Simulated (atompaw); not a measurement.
Scattering properties, PAW (atompaw) potential for scandium

```
Element                 : Sc
Generator               : atompaw 4.2.0.5
Type                    : PAW
Functional              : PBE
Relativity              : scalar-relativistic
Frozen core             : [Ar]
Valence charge          : 3
Reference configuration : 3d1 4s1.5 4p0 (charge +0.5)
Partial waves           : 4s (bound): rc 3.00 bohr; 4s channel at 0.75 Ry: rc 3.00 bohr; 4p (bound, empty): rc 3.00 bohr; 4p channel at 0.4 Ry: rc 3.00 bohr; 3d (bound): rc 3.00 bohr; 3d channel at 0.7 Ry: rc 2.30 bohr
Local potential         : troulliermartins scheme with l = 3 at 1 Ry, radius 2.95 bohr
Core correction         : smooth core density matched at 2.70 bohr
Augmentation charge     : sinc compensation charge, radius 2.35 bohr; PAW radius 3.00 bohr; waves and projectors: custom rrkj gramschmidtortho
```

The phase is arctan(r·u′/u) with u = r·R(r), unwrapped; energies in Ry, scanned from -3 to 5 Ry. A pole is an energy at which the radial function vanishes at the test radius. The pseudo phase is shifted by a multiple of π to meet the all-electron one at the reference energy, and phase errors are pseudo minus all-electron; the curves can meet again beyond the range given. Levels narrower than the energy grid can be missing from the lists of poles.

```
channel  radius (bohr)  reference energy (Ry)  poles, all-electron  poles, pseudo  unbroken range about the reference energy with phases within 0.05 rad  phase error 1 Ry above the reference energy (rad)
      s           3.01                  -0.50                 1.21     1.21, 1.89                                                              below 1.8                                             -0.000
      p           3.01                  -0.28          -2.68, 1.97     0.78, 2.18                                                            -2.5 to 0.7                                             -0.028
      d           3.01                  -0.47          -0.27, 3.19    -0.27, 3.90                                                              below 3.0                                             +0.001
```

Phases in the p channel:

| E (Ry) | all-electron | pseudo |
| --- | --- | --- |
| -3.00 | 1.313 | -1.778 |
| -2.76 | 0.778 | -1.789 |
| -2.52 | -1.747 | -1.801 |
| -2.28 | -1.791 | -1.815 |
| -2.04 | -1.818 | -1.833 |
| -1.80 | -1.844 | -1.854 |
| -1.56 | -1.874 | -1.881 |
| -1.32 | -1.911 | -1.916 |
| -1.08 | -1.961 | -1.964 |
| -0.84 | -2.033 | -2.034 |
| -0.60 | -2.144 | -2.145 |
| -0.36 | -2.340 | -2.340 |
| -0.12 | -2.724 | -2.724 |
| 0.12 | -3.384 | -3.385 |
| 0.36 | -3.968 | -3.968 |
| 0.60 | -4.276 | -4.279 |
| 0.84 | -4.439 | -7.553 |
| 1.08 | -4.537 | -7.664 |
| 1.32 | -4.602 | -7.729 |
| 1.56 | -4.651 | -7.776 |
| 1.80 | -4.689 | -7.811 |
| 2.04 | -4.721 | -7.840 |
| 2.28 | -4.750 | -7.864 |
| 2.52 | -4.777 | -7.885 |
| 2.76 | -4.804 | -7.905 |
| 3.00 | -4.833 | -7.923 |
| 3.24 | -4.866 | -7.942 |
| 3.48 | -4.905 | -7.961 |
| 3.72 | -4.957 | -7.981 |
| 3.96 | -5.029 | -8.003 |
| 4.20 | -5.143 | -8.028 |
| 4.44 | -5.352 | -8.058 |
| 4.68 | -5.800 | -8.095 |
| 4.92 | -6.579 | -8.143 |

The atompaw run behind this took 3.1 s of wall time on one thread (processor not recorded).
